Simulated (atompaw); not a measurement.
# Building the PAW (atompaw) potential for sulfur (S) (PBEsol, non-relativistic).

Input for atompaw 4.2.0.5:

```
S 16
GGA-PBESOL loggrid 1500 logderivrange -3 5 201
3 3 0 0 0 0
3 1 4
0 0 0
c
c
v
c
v
1
1.75 1.65 1.35 1.15
y
0.1
n
y
-0.15
n
custom rrkj gramschmidtortho besselshape
bessel
1.75
1.25
1.75
1.75
PWSCFOUT
UPFDX 0.0125d0 UPFXMIN -7.d0 UPFZMESH 16.d0
END
```

Command:

```bash
atompaw < S.input > S.log
```

Resulting log (summary file):

```
Completed calculations for S (AE)

 Exchange-correlation type: GGA, Perdew-Burke-Ernzerhof modified (PBEsol)

 Radial integration grid is logarithmic
 r0 =   4.9965115E-04 h =   7.9944185E-03   n =      1500 rmax =   8.0000000E+01

 Non-relativistic calculation

 AEatom converged in  30 iterations
   nz     =  16.00
   delta  =       3.833959006758E-17

 All Electron Orbital energies:
  n  l      occupancy      energy
  1  0      2.0000000E+00 -1.7591184E+02
  2  0      2.0000000E+00 -1.5432199E+01
  3  0      2.0000000E+00 -1.2554396E+00
  2  1      6.0000000E+00 -1.1488072E+01
  3  1      4.0000000E+00 -5.1381663E-01

 Total energy
   Total                    :     -794.55802012092477

 ---
 Completed calculations for S (SC)

 Exchange-correlation type: GGA, Perdew-Burke-Ernzerhof modified (PBEsol)

 Radial integration grid is logarithmic
 r0 =   4.9965115E-04 h =   7.9944185E-03   n =      1500 rmax =   8.0000000E+01

 Non-relativistic calculation

 SCatom converged in   1 iterations
   nz     =  16.00
   delta  =       6.662684775674E-19

 Valence Electron Orbital energies:
  n  l      occupancy      energy
   3  0      2.0000000E+00 -1.2554396E+00
   3  1      4.0000000E+00 -5.1381663E-01

 Total energy
   Total                    :     -794.55802012085667
   Valence                  :      -64.48539096453177

 PAW parameters:
       lmax =            1
         rc =    1.7514002470424785
        irc =         1022
   rc_shape =    1.6560549863399276
    rc_vloc =    1.3559618400231164
    rc_core =    1.1555296247335447
   Vloc: truncated form - Vps(r)=A.sin(qr)/r for r<rc
   Projector type: RRKJ pseudization + Gram-Schmidt ortho.
   Bessel compensation charge shape zeroed at   1.6561E+00

 Number of basis functions     4
 No.   n  nodes  l      Energy         Cp coeff         Occ
  1    3    2    0   -0.1255440E+01  0.1000000E+01  0.2000000E+01
  2  999    3    0    0.1000000E+00 -0.1531012E+00  0.0000000E+00
  3    3    1    1   -0.5138166E+00  0.1000000E+01  0.4000000E+01
  4  999    2    1   -0.1500000E+00  0.2219698E-02  0.0000000E+00

 Eigenvalues of overlap operator (in the basis of projectors):
    1        1.04109053E-01
    2        1.57500995E+00
    3        2.79015524E+00
    4        2.86776915E+00

 Orbital leakage outside PAW augmentation regions
   orb  is_core?  %out_of_sphere
   1 0    T           0.00
   2 0    T           0.01
   3 0    F          41.27
   2 1    T           0.02
   3 1    F          58.32

 Summary of PAW energies
   Total valence energy     :    -64.48539118154224
   Smooth energy            :     20.66037620028913
   One center               :    -85.14576738183136
   Smooth kinetic           :      8.29004248814376
   Vloc energy              :      2.59006490399284
   Smooth exch-corr         :     -6.34031596670864
   One-center xc            :    -43.10723124294447
```

The run took about 0.47 s on one core of a shared server CPU.
